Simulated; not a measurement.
Total energies of InSi₁₉H₃₀, a doped nanocrystal cut from the lattice of silicon (In on an inner site) from the program at ωB97M-V/def2-SVP, gas phase (1 Eh = 27.2114 eV = 2625.5 kJ/mol). The reference geometry is relaxed at PBE-D4/def2-SVP.

```xyz
50

Si   -2.854   -0.868   -0.088
Si   -0.928   -3.957    1.431
Si   -0.032   -0.641   -2.903
Si    1.649   -3.783   -1.190
Si   -1.477   -0.252    3.675
Si   -1.341    2.507   -1.104
Si   -0.411    3.296    2.672
In    0.860   -0.361    0.854
Si    3.664    0.054   -1.427
Si    2.423    3.493   -0.394
Si   -2.697   -3.216    0.057
Si   -3.289   -0.257    2.158
Si   -0.926    0.208   -0.900
Si    1.139   -2.924    0.950
Si    0.252   -2.982   -2.918
Si    2.182    0.118   -3.264
Si    0.348    1.101    3.015
Si   -1.965    3.548    0.914
Si    0.551    3.710   -1.816
Si    2.878    1.328    0.404
H    -4.100   -0.523   -0.874
H    -1.333   -3.723    2.865
H    -0.789   -5.449    1.239
H    -0.829   -0.251   -4.128
H     1.518   -5.288   -1.158
H     3.071   -3.466   -1.574
H    -0.977   -1.655    3.898
H    -1.997    0.267    5.000
H    -2.445    2.778   -2.103
H    -1.078    3.731    3.956
H     0.763    4.212    2.444
H     3.920   -1.362   -0.984
H     4.983    0.644   -1.879
H     2.286    4.450    0.760
H     3.653    3.905   -1.173
H    -3.990   -3.689    0.681
H    -2.595   -3.846   -1.306
H    -4.267   -1.269    2.712
H    -3.952    1.093    2.251
H     2.169   -3.452    1.924
H    -1.072   -3.696   -2.895
H     0.926   -3.318   -4.229
H     2.791   -0.778   -4.319
H     2.219    1.525   -3.803
H     1.436    1.063    4.062
H    -3.311    3.071    1.389
H    -2.076    5.031    0.649
H     0.196    5.178   -1.833
H     0.951    3.322   -3.214
H     3.906    1.371    1.511
```

```
                 state   geometry  energy (Eh)
      charge 0 doublet  reference  -5706.41713
      charge 1 singlet  reference  -5706.14221
     charge -1 singlet  reference  -5706.54913
free Si atom (triplet)          –   -289.25435
free In atom (doublet)          –   -190.05597
 free H atom (doublet)          –     -0.49171
```

In the def2 sets In takes a core potential; there is no spin–orbit coupling. Single mean-field runs in def2-SVP are fitted with def2-universal-jkfit.

(1) Work out the vertical ionisation energy to the singlet.

(2) Work out the vertical electron affinity, to the singlet.

(3) Give the fundamental gap IE − EA, the Mulliken electronegativity (IE + EA)/2 and the hardness (IE − EA)/2.

(4) What is the binding energy per atom against free atoms?

(1) E(charge 1 singlet) − E(charge 0 doublet) = -5706.14221 − (-5706.41713) = 0.27492 Eh = 7.48 eV. For comparison, −ε of the highest occupied level of the spin that leaves is 8.02 eV at this level, 0.54 eV more.

(2) E(charge 0 doublet) − E(charge -1 singlet) = -5706.41713 − (-5706.54913) = 0.13200 Eh = 3.59 eV. The basis lacks diffuse functions, which makes affinities too small.

(3) From the values in Eh: IE − EA = 0.27492 − 0.13200 = 0.14292 Eh = 3.89 eV; (IE + EA)/2 = 5.54 eV; (IE − EA)/2 = 1.94 eV.

(4) Atoms: 19 × (-289.25435) + 1 × (-190.05597) + 30 × (-0.49171) = -5700.63992 Eh. Binding: -5700.63992 − (-5706.41713) = 5.77721 Eh = 157.21 eV, or 3.14 eV for each of 50 atoms (no zero-point energy, no counterpoise term).

A triplet lies near this restricted singlet, and broken spin symmetry wasn't tried.

Time and hardware: 3 timed runs behind this (wB97M-V/def2-SVP single point; inputs of 50 atoms) needed 15 to 33 s of wall time each, on one NVIDIA H100 GPU, with 2 threads of AMD EPYC 7R13. Launch command: `dft run in.yaml --threads 2 --pin off --events-out ev --progress --plain --max-ram 32768MiB --backend cuda --devices 0, --max-vram 18GiB`. The hosts and some GPUs were shared, so the times are rough. The program was a development build.
